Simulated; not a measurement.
`BO[SiH2]F`. The species carries charge 0 and has multiplicity 1.

```xyz
8

B     0.230   -1.259   -0.904
O     0.351    0.061   -0.640
Si   -0.099    0.979    0.645
F    -1.348    1.857    0.203
H     0.627   -1.659   -1.960
H    -0.260   -1.990   -0.084
H    -0.515    0.119    1.774
H     1.014    1.892    0.966
```

**Question.** List the harmonic frequencies (cm⁻¹, unscaled) at PBE0-D4/def2-TZVP. (Estimate.)

**Answer.** The program gave: 57, 190, 235, 341, 702, 736, 771, 888, 951, 974, 1024, 1061, 1230, 1383, 2260, 2287, 2547, 2649.

**Question.** Is this a minimum?

**Answer.** Yes, all 18 modes are real.

**Question.** Give the ideal-gas thermochemistry at 298.15 K and 1 bar (rigid rotor, harmonic oscillator; point group C1, symmetry number 1).

**Answer.** Zero-point energy 121.3 kJ/mol; H(298) − E = 138.6 kJ/mol; entropy 314.3 J/(mol·K), of which translation 163.2, rotation 104.1, vibration 47.0; G(298) − E = 44.9 kJ/mol. Modes under 100 cm⁻¹ are hindered rotations or soft bends, so the harmonic entropy is rough.

Wall-clock times of runs on this molecule (8 atoms): PBE0-D4/def2-TZVP relaxation, 25 s; PBE0-D4/def2-TZVP vibrational analysis, 83 s. They ran on 2 threads of Arm Neoverse V1. The hosts were shared, so the times are rough. The program was a development build.
